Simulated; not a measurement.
Start from `OC[BH][AlH][SH]` and change one atom or group to get `OC[BH][AlH2]`.

PBE0-D4/def2-TZVP geometries, multiplicity 1. Each molecule was computed in one conformer, which needn't be the lowest.

| property | `OC[BH][AlH][SH]` |
| --- | --- |
| size of the dipole moment (B3LYP/def2-TZVPP) / D | 2.14 |
| zero-point energy (PBE0-D4/def2-TZVP) / kJ/mol | 189.8 |
| size of the dipole moment (PBE/def2-TZVPP) / D | 2.25 |
| HOMO–LUMO gap (PBE0/def2-TZVPP) / eV | 5.56 |
| HOMO–LUMO gap (ωB97M-V/def2-TZVPP) / eV | 9.31 |
| LUMO energy (B3LYP/def2-TZVPP) / eV | -1.68 |

Question: What does the change do to each property? (Best estimate.)

Answer: the program gave:
```tsv
property	`OC[BH][AlH2]`	shift
size of the dipole moment (B3LYP/def2-TZVPP) / D	1.88	-0.26
zero-point energy (PBE0-D4/def2-TZVP) / kJ/mol	172.8	-17.0
size of the dipole moment (PBE/def2-TZVPP) / D	1.94	-0.31
HOMO–LUMO gap (PBE0/def2-TZVPP) / eV	5.55	-0.01
HOMO–LUMO gap (ωB97M-V/def2-TZVPP) / eV	9.46	0.15
LUMO energy (B3LYP/def2-TZVPP) / eV	-1.98	-0.30
```

The zero-point energy changes by -17.0 kJ/mol with -3 modes. Dipoles are sizes alone; their direction can turn.

B3LYP here is the variant with VWN-RPA as its local correlation; programs differ in this.

Positive LUMOs are unbound, so they and the gaps depend on the basis.

Wall-clock times of runs on species here (10 to 11 atoms): PBE0-D4/def2-TZVPP single point (2 runs), 3 to 3.3 s each; B97M-V/def2-TZVPP single point (2 runs), 7 to 12 s each; PBE0-D4/def2-TZVP relaxation (2 runs), 57 s to 1.7 min each; PBE0-D4/def2-TZVP vibrational analysis (2 runs), 2.5 to 2.7 min each. They ran on 2 to 4 threads of Arm Neoverse V2 or virtual AMD Turin. The hosts were shared, and the program was a development build.
